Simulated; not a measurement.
The geometry has D2d symmetry (within 0.05 Å) and had no frequency check at the DFT level, so a distortion to lower symmetry isn't ruled out.

Species: Si29H32(Br)4 nanodot, groups spread as far apart as possible (charge 0, multiplicity 1).

All values below come from an electronic-structure code with PBE-D3(BJ)/def2-SVP. No frequencies were computed at this level.

Input:
```yaml
crystal:
  periodic: [false, false, false]
  atoms:
    - { symbol: Si, position_ang: [0.0, 0.0, 0.0] }
    - { symbol: Si, position_ang: [-1.361531, -1.361519, 1.443976] }
    - { symbol: Si, position_ang: [-1.361527, 1.361534, -1.443966] }
    - { symbol: Si, position_ang: [1.361517, -1.361539, -1.443971] }
    - { symbol: Si, position_ang: [1.361541, 1.361524, 1.443962] }
    - { symbol: Si, position_ang: [-2.645594, -2.645566, -0.119448] }
    - { symbol: Si, position_ang: [-2.747439, -0.050001, -2.781357] }
    - { symbol: Si, position_ang: [-2.747419, 0.050029, 2.781376] }
    - { symbol: Si, position_ang: [-2.645565, 2.645594, 0.119467] }
    - { symbol: Si, position_ang: [-0.050034, -2.747433, -2.781361] }
    - { symbol: Si, position_ang: [0.050005, -2.747424, 2.781371] }
    - { symbol: Si, position_ang: [0.050015, 2.747424, -2.781371] }
    - { symbol: Si, position_ang: [-0.049986, 2.747434, 2.781362] }
    - { symbol: Si, position_ang: [2.645566, -2.645593, 0.119458] }
    - { symbol: Si, position_ang: [2.747419, 0.049991, -2.781376] }
    - { symbol: Si, position_ang: [2.747438, -0.05002, 2.781357] }
    - { symbol: Si, position_ang: [2.645593, 2.645566, -0.119476] }
    - { symbol: Si, position_ang: [-4.121391, -1.459973, -1.520546] }
    - { symbol: Si, position_ang: [-4.121365, 1.460016, 1.520575] }
    - { symbol: Si, position_ang: [-1.460019, -4.121373, -1.520551] }
    - { symbol: Si, position_ang: [-1.482729, -1.482707, -4.129518] }
    - { symbol: Si, position_ang: [-1.482685, 1.482722, 4.129528] }
    - { symbol: Si, position_ang: [-1.459965, 4.121388, 1.520561] }
    - { symbol: Si, position_ang: [1.459975, -4.121383, 1.520565] }
    - { symbol: Si, position_ang: [1.482714, -1.482708, 4.129523] }
    - { symbol: Si, position_ang: [1.482701, 1.482692, -4.129533] }
    - { symbol: Si, position_ang: [1.460008, 4.121368, -1.520575] }
    - { symbol: Si, position_ang: [4.121376, -1.460011, 1.520551] }
    - { symbol: Si, position_ang: [4.121381, 1.459967, -1.52058] }
    - { symbol: H, position_ang: [-3.590845, 0.831201, -3.605337] }
    - { symbol: H, position_ang: [-3.590829, -0.831163, 3.605362] }
    - { symbol: H, position_ang: [0.831157, -3.590848, -3.605345] }
    - { symbol: H, position_ang: [-0.831194, -3.590827, 3.605358] }
    - { symbol: H, position_ang: [-0.831182, 3.590835, -3.605352] }
    - { symbol: H, position_ang: [0.831219, 3.590839, 3.605339] }
    - { symbol: H, position_ang: [3.59082, -0.831213, -3.60536] }
    - { symbol: H, position_ang: [3.590854, 0.831176, 3.605334] }
    - { symbol: H, position_ang: [-4.822186, -2.415543, -2.39536] }
    - { symbol: H, position_ang: [-5.214261, -0.808669, -0.796825] }
    - { symbol: H, position_ang: [-5.214247, 0.808723, 0.796861] }
    - { symbol: H, position_ang: [-4.822144, 2.415593, 2.395394] }
    - { symbol: H, position_ang: [-2.415598, -4.822157, -2.395364] }
    - { symbol: H, position_ang: [-0.808725, -5.214252, -0.796833] }
    - { symbol: H, position_ang: [-2.396626, -2.396593, -4.832704] }
    - { symbol: H, position_ang: [-0.7948, -0.794783, -5.222541] }
    - { symbol: H, position_ang: [-2.396567, 2.396618, 4.832721] }
    - { symbol: H, position_ang: [-0.794755, 0.794791, 5.222546] }
    - { symbol: H, position_ang: [-2.41553, 4.822182, 2.395381] }
    - { symbol: H, position_ang: [-0.808665, 5.21426, 0.796838] }
    - { symbol: H, position_ang: [0.80867, -5.214257, 0.796851] }
    - { symbol: H, position_ang: [2.415547, -4.822174, 2.395381] }
    - { symbol: H, position_ang: [0.794792, -0.794773, 5.222543] }
    - { symbol: H, position_ang: [2.396601, -2.396601, 4.832713] }
    - { symbol: H, position_ang: [0.794764, 0.794764, -5.222549] }
    - { symbol: H, position_ang: [2.396592, 2.396576, -4.832729] }
    - { symbol: H, position_ang: [0.808719, 5.214249, -0.796856] }
    - { symbol: H, position_ang: [2.415581, 4.822149, -2.395398] }
    - { symbol: H, position_ang: [4.822161, -2.415585, 2.395368] }
    - { symbol: H, position_ang: [5.214253, -0.808721, 0.796828] }
    - { symbol: H, position_ang: [5.214256, 0.808666, -0.796864] }
    - { symbol: H, position_ang: [4.82217, 2.415535, -2.395402] }
    - { symbol: Br, position_ang: [-3.934063, -3.934024, 1.315304] }
    - { symbol: Br, position_ang: [3.934072, 3.934029, 1.315263] }
    - { symbol: Br, position_ang: [-3.934031, 3.934065, -1.315277] }
    - { symbol: Br, position_ang: [3.934022, -3.93407, -1.31529] }
basis:
  gaussian: { orbitals: def2-svp }
hamiltonian:
  xc: pbe
  dispersion: d3bj
relax:
  max_steps: 150
  f_tol: 0.02
scf:
  lower_state_search: "off"
```

Output:

```
Functional definition: PBE
these checks for a lower state are left out or cut short: stability, starts, cluster_reference, orbital_swaps, neighbouring_geometries, increment
8920 factors; their error is unknown
mean field evaluation 1: about -508900.5032 eV, gradient 4.2e1 eV
mean field evaluation 2: about -508896.5630 eV, gradient 5.8e1 eV
mean field evaluation 4: about -508907.6978 eV, gradient 7.6e0 eV
mean field evaluation 8: about -508907.9047 eV, gradient 1.1e0 eV
mean field evaluation 16: about -508906.8261 eV, gradient 3.1e-3 eV
mean field -508906.82611084 eV, -18701.9809101374 hartree, gradient 2.2e-6 eV, S^2 0.000000; 0 other end points of the search recorded, 0 dependent functions left out
reference -508906.82621165 eV, -18701.9809138421 hartree; 289, 289 occupied and 521, 521 virtual orbitals, 8920 factors
relax step   1: F+E_penalty+E_count = -508912.49409349 eV  Δ(F+E_penalty+E_count) = +0.000e0 eV  max|allowed force component| = 8.516e-1 eV/Å  Δτ_max = 0.0000 Å  (25 SCF iters, accepted)
these checks for a lower state are left out or cut short: stability, starts, cluster_reference, orbital_swaps, neighbouring_geometries, increment
8920 factors; their error is unknown
mean field evaluation 32: about -508908.6021 eV, gradient 1.1e-2 eV
mean field -508907.51890049 eV, -18702.0063696874 hartree, gradient 2.1e-6 eV, S^2 0.000000; 0 other end points of the search recorded, 0 dependent functions left out
reference -508907.51900060 eV, -18702.0063733664 hartree; 289, 289 occupied and 521, 521 virtual orbitals, 8920 factors
relax step   2: F+E_penalty+E_count = -508913.26882217 eV  Δ(F+E_penalty+E_count) = -7.747e-1 eV  max|allowed force component| = 4.176e-1 eV/Å  Δτ_max = 0.1937 Å  (27 SCF iters, accepted)
these checks for a lower state are left out or cut short: stability, starts, cluster_reference, orbital_swaps, neighbouring_geometries, increment
8920 factors; their error is unknown
mean field -508907.83005715 eV, -18702.0178044836 hartree, gradient 1.9e-6 eV, S^2 0.000000; 0 other end points of the search recorded, 0 dependent functions left out
reference -508907.83015784 eV, -18702.0178081840 hartree; 289, 289 occupied and 521, 521 virtual orbitals, 8920 factors
relax step   3: F+E_penalty+E_count = -508913.56654018 eV  Δ(F+E_penalty+E_count) = -2.977e-1 eV  max|allowed force component| = 8.141e-2 eV/Å  Δτ_max = 0.1010 Å  (21 SCF iters, accepted)
these checks for a lower state are left out or cut short: stability, starts, cluster_reference, orbital_swaps, neighbouring_geometries, increment
8920 factors; their error is unknown
mean field -508907.82878127 eV, -18702.0177575960 hartree, gradient 2.1e-6 eV, S^2 0.000000; 0 other end points of the search recorded, 0 dependent functions left out
reference -508907.82888188 eV, -18702.0177612932 hartree; 289, 289 occupied and 521, 521 virtual orbitals, 8920 factors
relax step   4: F+E_penalty+E_count = -508913.57686573 eV  Δ(F+E_penalty+E_count) = -1.033e-2 eV  max|allowed force component| = 2.918e-2 eV/Å  Δτ_max = 0.0118 Å  (23 SCF iters, accepted)
these checks for a lower state are left out or cut short: stability, starts, cluster_reference, orbital_swaps, neighbouring_geometries, increment
8920 factors; their error is unknown
mean field -508907.82597251 eV, -18702.0176543760 hartree, gradient 2.0e-6 eV, S^2 0.000000; 0 other end points of the search recorded, 0 dependent functions left out
reference -508907.82607287 eV, -18702.0176580640 hartree; 289, 289 occupied and 521, 521 virtual orbitals, 8920 factors
relax step   5: F+E_penalty+E_count = -508913.58060833 eV  Δ(F+E_penalty+E_count) = -3.743e-3 eV  max|allowed force component| = 2.593e-2 eV/Å  Δτ_max = 0.0241 Å  (22 SCF iters, accepted)
these checks for a lower state are left out or cut short: stability, starts, cluster_reference, orbital_swaps, neighbouring_geometries, increment
8920 factors; their error is unknown
mean field evaluation 64: about -508908.9260 eV, gradient 4.3e-3 eV
mean field -508907.82882140 eV, -18702.0177590707 hartree, gradient 2.1e-6 eV, S^2 0.000000; 0 other end points of the search recorded, 0 dependent functions left out
reference -508907.82892184 eV, -18702.0177627619 hartree; 289, 289 occupied and 521, 521 virtual orbitals, 8920 factors
relax step   6: F+E_penalty+E_count = -508913.58278939 eV  Δ(F+E_penalty+E_count) = -2.181e-3 eV  max|allowed force component| = 5.545e-3 eV/Å  Δτ_max = 0.0174 Å  (22 SCF iters, accepted)
Total energy: -508913.58288983 eV, -18702.2292171853 hartree
Atom 0 at     0.000000    -0.000000     0.000000 Å, force    -0.000000     0.000000    -0.000000 eV/Å
Atom 1 at    -1.349702    -1.349690     1.370927 Å, force     0.002049     0.002049    -0.001830 eV/Å
Atom 2 at    -1.349697     1.349705    -1.370917 Å, force     0.002049    -0.002049     0.001830 eV/Å
Atom 3 at     1.349688    -1.349709    -1.370923 Å, force    -0.002049     0.002049     0.001830 eV/Å
Atom 4 at     1.349712     1.349695     1.370913 Å, force    -0.002049    -0.002049    -0.001830 eV/Å
Atom 5 at    -2.690042    -2.690014    -0.021589 Å, force     0.000740     0.000740    -0.005545 eV/Å
Atom 6 at    -2.727029     0.000970    -2.727454 Å, force    -0.003467    -0.000130     0.002154 eV/Å
Atom 7 at    -2.727010    -0.000942     2.727473 Å, force    -0.003467     0.000130    -0.002154 eV/Å
Atom 8 at    -2.690013     2.690042     0.021608 Å, force     0.000740    -0.000740     0.005545 eV/Å
Atom 9 at     0.000937    -2.727024    -2.727458 Å, force    -0.000130    -0.003467     0.002154 eV/Å
Atom 10 at    -0.000966    -2.727014     2.727468 Å, force     0.000130    -0.003467    -0.002154 eV/Å
Atom 11 at    -0.000956     2.727015    -2.727468 Å, force     0.000130     0.003467     0.002154 eV/Å
Atom 12 at     0.000984     2.727024     2.727459 Å, force    -0.000130     0.003467    -0.002154 eV/Å
Atom 13 at     2.690014    -2.690042     0.021599 Å, force    -0.000740     0.000740     0.005545 eV/Å
Atom 14 at     2.727010    -0.000980    -2.727473 Å, force     0.003467     0.000130     0.002154 eV/Å
Atom 15 at     2.727029     0.000951     2.727454 Å, force     0.003467    -0.000130    -0.002154 eV/Å
Atom 16 at     2.690042     2.690014    -0.021618 Å, force    -0.000740    -0.000740    -0.005545 eV/Å
Atom 17 at    -4.089068    -1.461674    -1.467081 Å, force     0.001127    -0.001254    -0.003493 eV/Å
Atom 18 at    -4.089042     1.461716     1.467110 Å, force     0.001127     0.001253     0.003493 eV/Å
Atom 19 at    -1.461719    -4.089050    -1.467086 Å, force    -0.001254     0.001127    -0.003493 eV/Å
Atom 20 at    -1.472373    -1.472351    -4.079600 Å, force    -0.001911    -0.001910     0.000373 eV/Å
Atom 21 at    -1.472329     1.472366     4.079610 Å, force    -0.001911     0.001911    -0.000373 eV/Å
Atom 22 at    -1.461666     4.089065     1.467096 Å, force    -0.001253    -0.001127     0.003493 eV/Å
Atom 23 at     1.461676    -4.089060     1.467100 Å, force     0.001254     0.001127     0.003493 eV/Å
Atom 24 at     1.472358    -1.472352     4.079605 Å, force     0.001911    -0.001911    -0.000373 eV/Å
Atom 25 at     1.472345     1.472336    -4.079615 Å, force     0.001911     0.001910     0.000373 eV/Å
Atom 26 at     1.461709     4.089045    -1.467110 Å, force     0.001253    -0.001127    -0.003493 eV/Å
Atom 27 at     4.089053    -1.461712     1.467086 Å, force    -0.001127    -0.001253     0.003493 eV/Å
Atom 28 at     4.089058     1.461668    -1.467115 Å, force    -0.001127     0.001254    -0.003493 eV/Å
Atom 29 at    -3.584801     0.894054    -3.591431 Å, force     0.000196    -0.001660    -0.000137 eV/Å
Atom 30 at    -3.584785    -0.894016     3.591456 Å, force     0.000196     0.001660     0.000137 eV/Å
Atom 31 at     0.894010    -3.584805    -3.591439 Å, force    -0.001660     0.000196    -0.000137 eV/Å
Atom 32 at    -0.894048    -3.584783     3.591453 Å, force     0.001660     0.000196     0.000137 eV/Å
Atom 33 at    -0.894035     3.584792    -3.591446 Å, force     0.001660    -0.000196    -0.000137 eV/Å
Atom 34 at     0.894072     3.584795     3.591433 Å, force    -0.001660    -0.000196     0.000137 eV/Å
Atom 35 at     3.584776    -0.894066    -3.591454 Å, force    -0.000196     0.001660    -0.000137 eV/Å
Atom 36 at     3.584811     0.894029     3.591429 Å, force    -0.000196    -0.001660     0.000137 eV/Å
Atom 37 at    -4.708328    -2.453760    -2.421458 Å, force     0.001285     0.000408     0.000606 eV/Å
Atom 38 at    -5.190393    -0.759533    -0.725824 Å, force    -0.000612    -0.000495    -0.000859 eV/Å
Atom 39 at    -5.190380     0.759586     0.725859 Å, force    -0.000612     0.000495     0.000859 eV/Å
Atom 40 at    -4.708286     2.453809     2.421491 Å, force     0.001285    -0.000408    -0.000606 eV/Å
Atom 41 at    -2.453814    -4.708298    -2.421461 Å, force     0.000408     0.001285     0.000606 eV/Å
Atom 42 at    -0.759588    -5.190384    -0.725831 Å, force    -0.000495    -0.000612    -0.000859 eV/Å
Atom 43 at    -2.446558    -2.446525    -4.699343 Å, force     0.001179     0.001179     0.000757 eV/Å
Atom 44 at    -0.757345    -0.757329    -5.191927 Å, force     0.001166     0.001166    -0.002142 eV/Å
Atom 45 at    -2.446499     2.446550     4.699360 Å, force     0.001179    -0.001179    -0.000757 eV/Å
Atom 46 at    -0.757301     0.757336     5.191932 Å, force     0.001166    -0.001166     0.002142 eV/Å
Atom 47 at    -2.453747     4.708324     2.421479 Å, force     0.000408    -0.001285    -0.000606 eV/Å
Atom 48 at    -0.759529     5.190392     0.725836 Å, force    -0.000495     0.000612     0.000859 eV/Å
Atom 49 at     0.759533    -5.190389     0.725849 Å, force     0.000495    -0.000612     0.000859 eV/Å
Atom 50 at     2.453764    -4.708316     2.421478 Å, force    -0.000408     0.001285    -0.000606 eV/Å
Atom 51 at     0.757338    -0.757319     5.191929 Å, force    -0.001166     0.001166     0.002142 eV/Å
Atom 52 at     2.446533    -2.446534     4.699352 Å, force    -0.001179     0.001179    -0.000757 eV/Å
Atom 53 at     0.757309     0.757310    -5.191934 Å, force    -0.001166    -0.001166    -0.002142 eV/Å
Atom 54 at     2.446525     2.446508    -4.699369 Å, force    -0.001179    -0.001179     0.000757 eV/Å
Atom 55 at     0.759582     5.190381    -0.725854 Å, force     0.000495     0.000612    -0.000859 eV/Å
Atom 56 at     2.453796     4.708291    -2.421495 Å, force    -0.000408    -0.001285     0.000606 eV/Å
Atom 57 at     4.708303    -2.453801     2.421466 Å, force    -0.001285     0.000408    -0.000606 eV/Å
Atom 58 at     5.190386    -0.759585     0.725826 Å, force     0.000612    -0.000495     0.000859 eV/Å
Atom 59 at     5.190388     0.759530    -0.725862 Å, force     0.000612     0.000495    -0.000859 eV/Å
Atom 60 at     4.708312     2.453751    -2.421499 Å, force    -0.001285    -0.000408     0.000606 eV/Å
Atom 61 at    -3.976341    -3.976302     1.345561 Å, force    -0.000649    -0.000649     0.003844 eV/Å
Atom 62 at     3.976351     3.976307     1.345520 Å, force     0.000649     0.000649     0.003844 eV/Å
Atom 63 at    -3.976309     3.976343    -1.345534 Å, force    -0.000649     0.000649    -0.003844 eV/Å
Atom 64 at     3.976300    -3.976349    -1.345547 Å, force     0.000649    -0.000649    -0.003844 eV/Å
Dipole moment:    -0.000000     0.000000    -0.000000 e Å
Checks for a lower state left out: stability, starts, cluster_reference, orbital_swaps, neighbouring_geometries, increment
```

Cost: very roughly 17 core-minutes.
